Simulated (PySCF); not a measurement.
# Optical rotation: `[CH3][Ge@H]1[CH2]C(=O)[C@@H](F)[CH2]1`, C₅H₉FGeO

Molfile (atoms numbered from 1):
```
C5H9FGeO
     RDKit          3D

 17 17  0  0  0  0  0  0  0  0999 V2000
    2.3340   -0.2224    0.5750 C   0  0  0  0  0  0  0  0  0  0  0  0
    0.5322    0.5688    0.7568 Ge  0  0  1  0  0  4  0  0  0  0  0  0
   -0.2050    1.2531   -0.9739 C   0  0  0  0  0  0  0  0  0  0  0  0
   -1.5083    0.5326   -1.0221 C   0  0  0  0  0  0  0  0  0  0  0  0
   -2.5834    1.0114   -1.2669 O   0  0  0  0  0  0  0  0  0  0  0  0
   -1.3374   -0.9041   -0.5268 C   0  0  1  0  0  0  0  0  0  0  0  0
   -0.2596   -1.4743   -1.1934 F   0  0  0  0  0  0  0  0  0  0  0  0
   -0.9377   -0.7799    0.9321 C   0  0  0  0  0  0  0  0  0  0  0  0
    2.6418   -0.6900    1.5052 H   0  0  0  0  0  0  0  0  0  0  0  0
    2.3157   -0.9769   -0.2060 H   0  0  0  0  0  0  0  0  0  0  0  0
    3.0654    0.5359    0.3123 H   0  0  0  0  0  0  0  0  0  0  0  0
    0.4799    1.6258    1.8414 H   0  0  0  0  0  0  0  0  0  0  0  0
    0.4276    0.9004   -1.7879 H   0  0  0  0  0  0  0  0  0  0  0  0
   -0.3459    2.3259   -1.0734 H   0  0  0  0  0  0  0  0  0  0  0  0
   -2.2124   -1.5293   -0.7238 H   0  0  0  0  0  0  0  0  0  0  0  0
   -1.7789   -0.4156    1.5176 H   0  0  0  0  0  0  0  0  0  0  0  0
   -0.6351   -1.7494    1.3239 H   0  0  0  0  0  0  0  0  0  0  0  0
  1  2  1  0
  2  3  1  0
  3  4  1  0
  4  5  2  0
  4  6  1  0
  6  7  1  0
  6  8  1  0
  8  2  1  0
  1  9  1  0
  1 10  1  0
  1 11  1  0
  2 12  1  1
  3 13  1  0
  3 14  1  0
  6 15  1  1
  8 16  1  0
  8 17  1  0
M  END
```

Method used: TDDFT PBE0/def2-SVPD circular dichroism and optical rotation, one conformer, gas phase (PySCF 2.14.0). Geometry: GFN2-xTB.

The calculation is non-relativistic, which matters for the atoms heavier than Zn. States above about 7.3 eV (minus the energy of the highest occupied orbital) lie near or above the ionisation threshold and depend on the basis.

Stereocentres: Ge2 S, C6 R.

(1) What is the specific rotation at 633, 589.3, 546, 436, 405, 365, 355 nm?

(2) And for the mirror image at 589.3 nm?

(3) What is the molar rotation [Φ] = [α]·M/100 of the geometry above at 589.3 nm?

Results:

(1) [α] in deg dm⁻¹ (g/mL)⁻¹:
```tsv
λ (nm)	origin-invariant length gauge	modified velocity gauge	length gauge (centre of mass)	isotropic polarisability (au)
633	+229.2	+234.7	+229.3	91.5
589.3	+279.6	+286.3	+279.7	91.8
546	+349.9	+358.4	+350.0	92.3
436	+762.1	+781.6	+762.3	94.1
405	+1048.5	+1076.1	+1048.8	95.0
365	+1829.2	+1879.6	+1829.6	96.5
355	+2195.8	+2257.3	+2196.3	97.0
```

(2) -279.6 deg dm⁻¹ (g/mL)⁻¹ (origin-invariant length gauge): the same size and the opposite sign.

(3) With M = 176.75 g/mol, +494.2 deg cm² dmol⁻¹ (origin-invariant length gauge).

The first excitation lies at 4.23 eV (293 nm) with R = +24.1 × 10⁻⁴⁰ esu² cm² (velocity form).

Timing: the PySCF run behind this (17 atoms in its input) needed 2.3 min (wall time) on one thread of Arm Neoverse V1, with a peak memory of 1.1 GiB. The host was shared with other jobs, which can slow a run.
